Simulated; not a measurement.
Nudged elastic band run: BClFH4NS

input.yaml

```yaml
crystal:
  periodic: [false, false, false]
  atoms:
    - { symbol: B, position_ang: [0.034738, -0.296975, 0.275712] }
    - { symbol: "N", position_ang: [0.086401, -0.448374, 1.662652] }
    - { symbol: H, position_ang: [-0.715818, -0.714895, 2.218407] }
    - { symbol: H, position_ang: [0.957492, -0.371955, 2.175222] }
    - { symbol: F, position_ang: [1.128971, -0.019694, -0.423302] }
    - { symbol: Cl, position_ang: [-1.504617, -0.487261, -0.594108] }
    - { symbol: S, position_ang: [-0.895511, 3.137168, 0.811271] }
    - { symbol: H, position_ang: [-1.769187, 2.424966, 0.066193] }
    - { symbol: H, position_ang: [-0.703468, 2.087221, 1.639852] }
basis:
  gaussian: { orbitals: def2-SVP }
hamiltonian:
  xc: r2scan
neb:
  order_check: false
  images: 7
  f_tol: 0.05
  max_iterations: 60
  final_atoms:
    - { symbol: B, position_ang: [-0.16237841, 0.62322742, 0.19566749] }
    - { symbol: "N", position_ang: [-0.0391737, 0.1636272, 1.78211851] }
    - { symbol: H, position_ang: [-0.96160529, 0.1349405, 2.22163194] }
    - { symbol: H, position_ang: [0.38153003, -0.76922655, 1.84782963] }
    - { symbol: F, position_ang: [1.13081063, 0.55469854, -0.24845931] }
    - { symbol: Cl, position_ang: [-1.28043747, -0.67077589, -0.52502295] }
    - { symbol: S, position_ang: [-0.84524575, 2.39650271, 0.17258839] }
    - { symbol: H, position_ang: [-2.14364158, 2.04530034, 0.08557455] }
    - { symbol: H, position_ang: [0.53914253, 0.83190674, 2.29997075] }
  initial_path:
    images:
      - { positions_ang: [[0.034738, -0.296975, 0.275712], [0.086401, -0.448374, 1.662652], [-0.715818, -0.714895, 2.218407], [0.957492, -0.371955, 2.175222], [1.128971, -0.019694, -0.423302], [-1.504617, -0.487261, -0.594108], [-0.895511, 3.137168, 0.811271], [-1.769187, 2.424966, 0.066193], [-0.703468, 2.087221, 1.639852]] }
      - { positions_ang: [[0.02475101, -0.22224239, 0.2058965], [0.06191331, -0.33963046, 1.72108335], [-0.76034971, -0.60540144, 2.26913611], [0.93494609, -0.21857764, 2.23926421], [1.13172296, -0.01686755, -0.48243586], [-1.53164947, -0.35755488, -0.6802586], [-0.82602643, 2.84864167, 0.78371435], [-1.80223732, 2.38688773, 0.10554044], [-0.61406944, 1.83494596, 1.6699585]] }
      - { positions_ang: [[0.01476403, -0.14750979, 0.13608101], [0.03742562, -0.23088692, 1.7795147], [-0.80488143, -0.49590788, 2.31986521], [0.91240018, -0.06520028, 2.30330642], [1.13447493, -0.01404111, -0.54156973], [-1.55868194, -0.22784875, -0.7664092], [-0.75654186, 2.56011535, 0.7561577], [-1.83528764, 2.34880946, 0.14488789], [-0.52467088, 1.58267093, 1.700065]] }
      - { positions_ang: [[0.00477704, -0.07277718, 0.06626551], [0.01293792, -0.12214339, 1.83794604], [-0.84941314, -0.38641432, 2.37059432], [0.88985427, 0.08817708, 2.36734863], [1.13722689, -0.01121466, -0.60070359], [-1.58571441, -0.09814263, -0.8525598], [-0.68705729, 2.27158902, 0.72860106], [-1.86833796, 2.31073119, 0.18423533], [-0.43527233, 1.33039589, 1.7301715]] }
      - { positions_ang: [[-0.00520994, 0.00195543, -0.00354998], [-0.01154977, -0.01339985, 1.89637739], [-0.89394485, -0.27692076, 2.42132342], [0.86730836, 0.24155444, 2.43139084], [1.13997885, -0.00838821, -0.65983745], [-1.61274688, 0.03156349, -0.93871039], [-0.61757272, 1.9830627, 0.70104441], [-1.90138828, 2.27265291, 0.22358277], [-0.34587377, 1.07812085, 1.760278]] }
      - { positions_ang: [[-0.04450206, 0.15727342, 0.04625439], [-0.01845575, 0.03085691, 1.86781267], [-0.91085996, -0.17395544, 2.37140055], [0.74586378, -0.01114081, 2.28550054], [1.1376868, 0.13238347, -0.55699292], [-1.52966953, -0.14402135, -0.83528853], [-0.67449098, 2.0864227, 0.5689304], [-1.9619516, 2.21581477, 0.18908072], [-0.12461969, 1.01656732, 1.89520119]] }
      - { positions_ang: [[-0.08379418, 0.31259142, 0.09605875], [-0.02536173, 0.07511368, 1.83924795], [-0.92777507, -0.07099013, 2.32147768], [0.6244192, -0.26383605, 2.13961023], [1.13539474, 0.27315516, -0.45414838], [-1.44659217, -0.3196062, -0.73186667], [-0.73140923, 2.1897827, 0.4368164], [-2.02251493, 2.15897663, 0.15457866], [0.09663438, 0.95501379, 2.03012437]] }
      - { positions_ang: [[-0.12308629, 0.46790942, 0.14586312], [-0.03226771, 0.11937044, 1.81068323], [-0.94469018, 0.03197518, 2.27155481], [0.50297461, -0.5165313, 1.99371993], [1.13310269, 0.41392685, -0.35130385], [-1.36351482, -0.49519104, -0.62844481], [-0.78832749, 2.2931427, 0.30470239], [-2.08307825, 2.10213848, 0.12007661], [0.31788846, 0.89346027, 2.16504756]] }
      - { positions_ang: [[-0.16237841, 0.62322742, 0.19566749], [-0.0391737, 0.1636272, 1.78211851], [-0.96160529, 0.1349405, 2.22163194], [0.38153003, -0.76922655, 1.84782963], [1.13081063, 0.55469854, -0.24845931], [-1.28043747, -0.67077589, -0.52502295], [-0.84524575, 2.39650271, 0.17258839], [-2.14364158, 2.04530034, 0.08557455], [0.53914253, 0.83190674, 2.29997075]] }
```

Run as:

```bash
$ dft run input.yaml --threads 4 --pin off --max-ram 5120MiB --backend cpu --events-out ev --progress --plain --runs-dir out
```

Output, in part (warnings, iteration lines, the closing report on the highest movable image, with atoms numbered from 0):

```
NEB end point (image 0): max|allowed force component| = 1.946e-2 eV/Å (the criterion of neb.relax_end_points is 1.000e-2)
NEB end point (image 8): max|allowed force component| = 2.745e-2 eV/Å (the criterion of neb.relax_end_points is 1.000e-2)
NEB iter   1: max|band force component| = 1.792e1 eV/Å  barrier→ = 4.4912 eV  barrier← = 4.7376 eV  Δτ_max = 0.2000 Å  (256 SCF iters)
NEB iter   2: max|band force component| = 3.038e0 eV/Å  barrier→ = 2.3939 eV  barrier← = 2.6403 eV  Δτ_max = 0.2000 Å  (244 SCF iters)
NEB iter   3: max|band force component| = 2.462e0 eV/Å  barrier→ = 1.2936 eV  barrier← = 1.5400 eV  Δτ_max = 0.2000 Å  (233 SCF iters)
NEB iter   4: max|band force component| = 1.502e0 eV/Å  barrier→ = 0.9451 eV  barrier← = 1.1916 eV  Δτ_max = 0.1994 Å  (224 SCF iters)
NEB iter   5: max|band force component| = 8.351e-1 eV/Å  barrier→ = 0.9856 eV  barrier← = 1.2320 eV  Δτ_max = 0.1277 Å  (222 SCF iters)
NEB iter   6: max|band force component| = 6.867e-1 eV/Å  barrier→ = 0.9187 eV  barrier← = 1.1651 eV  Δτ_max = 0.1067 Å  (204 SCF iters)
NEB iter   7: max|band force component| = 4.513e-1 eV/Å  barrier→ = 0.8925 eV  barrier← = 1.1389 eV  CI = image 3  Δτ_max = 0.1084 Å  (204 SCF iters)
NEB iter   8: max|band force component| = 5.222e-1 eV/Å  barrier→ = 0.8687 eV  barrier← = 1.1152 eV  CI = image 3  Δτ_max = 0.0540 Å  (206 SCF iters)
NEB iter   9: max|band force component| = 1.737e-1 eV/Å  barrier→ = 0.8600 eV  barrier← = 1.1064 eV  CI = image 3  Δτ_max = 0.0338 Å  (211 SCF iters)
NEB iter  10: max|band force component| = 1.555e-1 eV/Å  barrier→ = 0.8559 eV  barrier← = 1.1023 eV  CI = image 3  Δτ_max = 0.0233 Å  (193 SCF iters)
NEB iter  11: max|band force component| = 6.814e-2 eV/Å  barrier→ = 0.8546 eV  barrier← = 1.1011 eV  CI = image 3  Δτ_max = 0.0400 Å  (211 SCF iters)
NEB iter  12: max|band force component| = 7.355e-2 eV/Å  barrier→ = 0.8531 eV  barrier← = 1.0996 eV  CI = image 3  Δτ_max = 0.0200 Å  (204 SCF iters)
NEB iter  13: max|band force component| = 7.671e-2 eV/Å  barrier→ = 0.8521 eV  barrier← = 1.0986 eV  CI = image 3  Δτ_max = 0.0200 Å  (205 SCF iters)
NEB iter  14: max|band force component| = 5.554e-2 eV/Å  barrier→ = 0.8513 eV  barrier← = 1.0978 eV  CI = image 3  Δτ_max = 0.0200 Å  (212 SCF iters)
NEB iter  15: max|band force component| = 3.889e-2 eV/Å  barrier→ = 0.8506 eV  barrier← = 1.0971 eV  CI = image 3  Δτ_max = 0.0000 Å  (412 SCF iters)
Total energy: -28294.73958462 eV, -1039.8125008716 hartree
Atom 0 at    -0.104062     0.221721     0.240098 Å, force    -0.023019     0.014082     0.037209 eV/Å
Atom 1 at    -0.123476     0.047700     1.755753 Å, force     0.021666     0.010629    -0.005600 eV/Å
Atom 2 at    -0.835480    -0.580938     2.125327 Å, force    -0.005247     0.001348    -0.004969 eV/Å
Atom 3 at     0.790434    -0.187328     2.146346 Å, force    -0.006327    -0.012249     0.007865 eV/Å
Atom 4 at     1.115765     0.142378    -0.316110 Å, force     0.033371     0.003911    -0.018228 eV/Å
Atom 5 at    -1.487081    -0.538640    -0.637618 Å, force    -0.019614    -0.008327    -0.014180 eV/Å
Atom 6 at    -0.503117     2.436173     0.449350 Å, force    -0.004655    -0.015265    -0.001974 eV/Å
Atom 7 at    -1.846803     2.301633     0.409952 Å, force    -0.000597    -0.000471    -0.003946 eV/Å
Atom 8 at    -0.387179     1.467503     1.658800 Å, force     0.004422     0.006342     0.003822 eV/Å
Dipole moment:    -0.116319    -0.135065     0.732182 e Å
```

It converged. A vibrational analysis at the climbing image gives one clearly imaginary mode, 965i cm⁻¹: a first-order saddle point. The orbitals stay closed-shell, which can raise the energy where a bond breaks towards radicals; this wasn't checked here.

Final band (atoms are numbered from 1 in the order of the input):

| image | path coordinate (Å) | energy (kJ/mol) | S7–H9 (Å) | B1–S7 (Å) | N2–H9 (Å) |
| --- | --- | --- | --- | --- | --- |
| 0 | 0.00 | 0.0 | 1.35 | 3.60 | 2.66 |
| 1 | 0.55 | 2.6 | 1.35 | 3.33 | 2.38 |
| 2 | 1.10 | 29.8 | 1.37 | 2.80 | 1.94 |
| 3 | 1.65 | 82.1 | 1.55 | 2.26 | 1.45 |
| 4 | 2.28 | -0.6 | 2.23 | 1.97 | 1.04 |
| 5 | 2.92 | -18.6 | 2.74 | 1.90 | 1.02 |
| 6 | 3.55 | -18.4 | 2.75 | 1.90 | 1.02 |
| 7 | 4.18 | -21.5 | 2.82 | 1.90 | 1.02 |
| 8 | 4.81 | -23.8 | 2.98 | 1.90 | 1.02 |

The run took 3 min on 4 threads of Arm Neoverse V2 (shared host), peak memory 0.17 GiB.
